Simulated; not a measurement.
Coulomb parameter of the 5f shell of the curium ion Cm2+ in the model configuration [Rn] 5f6.5 6d1.5, as a second difference U = [E(n + 0.5) + E(n - 0.5) - 2 E(n)] / (0.5)^2 with all orbitals relaxed. "Bare": the charge of the atom changes with n. "Screened": the 6d shell takes up the change at fixed total charge, which measures U(5f,5f) + U(6d,6d) - 2 U(5f,6d). All-electron calculation, scalar-relativistic Kohn-Sham, PBE, spin-unpolarised, spherical densities, finite nucleus; Fermi nuclear charge, rms radius 5.8153 fm. Program: a radial shooting solver on a logarithmic mesh with Libxc functionals.

start: configuration [Rn] 5f6.5 6d1.5; E - E(n) (eV) 0.000
bare +0.5: configuration [Rn] 5f7 6d1.5; E - E(n) (eV) -9.701
bare -0.5: configuration [Rn] 5f6 6d1.5; E - E(n) (eV) 13.090
screened +0.5: configuration [Rn] 5f7 6d1; E - E(n) (eV) -3.429
screened -0.5: configuration [Rn] 5f6 6d2; E - E(n) (eV) 4.107

U(bare) = 13.559 eV, U(screened by 6d) = 2.715 eV, against the Slater integral F0(5f,5f) = 20.812 eV with frozen orbitals.

Run times: 5 timed runs behind this took 0.14 to 0.15 s of wall time each (median 0.15 s), on one thread (processor not recorded).
